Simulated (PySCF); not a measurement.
Input for PySCF:
```python
from pyscf import gto, scf, dft

mol = gto.Mole()
mol.atom = '''
    C    -1.399717   -0.027747    1.369226
    C    -0.978123    0.129962    0.024300
    C    -1.152334    1.533561   -0.537339
    C    -1.490347   -0.936440   -0.932933
    As    1.185611   -0.162714    0.002913
    H    -1.398961    0.804908    2.049523
    H    -1.645751   -0.998490    1.760691
    H    -2.212011    1.761549   -0.654149
    H    -0.672564    1.622009   -1.513941
    H    -0.714363    2.272030    0.134124
    H    -1.009972   -0.843570   -1.908827
    H    -2.566866   -0.831521   -1.069455
    H    -1.289792   -1.932869   -0.539331
    H     1.395483    0.692692    1.218287
    H     1.112773   -1.373189    0.887416
'''
mol.basis = 'pcseg-1'
mol.charge = 0
mol.spin = 1
mol.verbose = 4
mol.build()

mf = dft.UKS(mol)
mf.xc = 'pbe0'
mf = mf.density_fit(auxbasis='def2-universal-jkfit')
mf.kernel()
```

**Question.** Give the Mulliken (on the basis functions themselves) charges in atom order at the level PySCF with DF-PBE0/pcseg-1.

**Answer.** C1 -0.04, C2 -0.72, C3 -0.12, C4 -0.12, As5 -0.05, H6 0.11, H7 0.11, H8 0.12, H9 0.12, H10 0.12, H11 0.12, H12 0.12, H13 0.12, H14 0.06, H15 0.06

**Question.** What number of basis functions does DF-PBE0/pcseg-1 give?

**Answer.** 133

These values belong to the state on which the SCF converged, which isn't shown to be the lowest.
